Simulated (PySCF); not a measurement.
Electrostatic solvation of a mixed set.

All values: PBE0/pcSseg-1 (PySCF, non-relativistic), each on one gas-phase PBE0-D3(BJ)/def2-SVP geometry that isn't relaxed in the solvent. The solvent is an IEF-PCM continuum (van der Waals radii × 1.2). The model holds no explicit solvent molecules, cavitation or dispersion.

**Question.** Order them by E(solvent) − E(gas) in acetonitrile (ε = 35.69), most negative first (kcal/mol).
A. `[CH2:1]1[CH2:2][CH:3]([PH+:4]2[CH2:5][CH2:6][O:7][CH2:8][CH2:9]2)[CH2:10]1` (charge +1) with C2–C3–P4–C5 171°, C10–C1–C2–C3 -11°, C1–C2–C3–P4 -105°, C3–P4–C5–C6 172°, P4–C5–C6–O7 1°
B. `[CH3:1][CH2:2][P+:3]1([CH3:4])[CH2:5][CH2:6][C:7](=[O:8])[CH2:9][CH2:10]1` (charge +1) with C1–C2–P3–C4 -177°, C2–P3–C5–C6 177°, P3–C5–C6–C7 -40°, C5–C6–C7–O8 157°, C6–C7–C9–C10 68°
C. `[CH3:1][P@:2]1(=[O:3])[CH2:4][CH2:5][Si@@H:6]([F:7])[CH2:8][CH2:9]1` with C1–P2–C4–C5 -179°, P2–C4–C5–Si6 63°, C4–C5–Si6–F7 -172°, C5–Si6–C8–C9 52°
D. `[CH3:1][NH:2][N:3]([CH3:4])[C:5]([CH3:6])([CH3:7])[CH3:8]` with C1–N2–N3–C4 87°

**Answer.** B (-57.5), A (-52.3), C (-11.4), D (-3.4).

| SMILES | charge | ΔE (kcal/mol) | polarisation term (kcal/mol) | HOMO shift (eV) | dipole gas (D) | dipole solvent (D) | atoms |
| --- | --- | --- | --- | --- | --- | --- | --- |
| CC[P+]1(C)CCC(=O)CC1 | 1 | -57.5 | -60.4 | +3.35 | – | – | 26 |
| C1CC([PH+]2CCOCC2)C1 | 1 | -52.3 | -54.0 | +3.76 | – | – | 26 |
| C[P@]1(=O)CC[Si@@H](F)CC1 | 0 | -11.4 | -13.8 | -0.08 | 4.66 | 6.40 | 21 |
| CNN(C)C(C)(C)C | 0 | -3.4 | -3.9 | -0.02 | 1.17 | 1.73 | 24 |

The ions come first: each gains 52.3 kcal/mol or more, the neutral species gain 11.4 at most. The polarisation term is half the interaction of the solute with the induced surface charges. No dipole is given for ions, as it depends on the origin.

Time and hardware: 8 timed runs behind this (PBE0/pcSseg-1 NMR shielding; inputs of 21 to 26 atoms) needed 41 s to 1.8 min of wall time each (median 64 s), on one thread of Arm Neoverse N1 or Arm Neoverse V2. The hosts were shared with other jobs, which can slow a run.
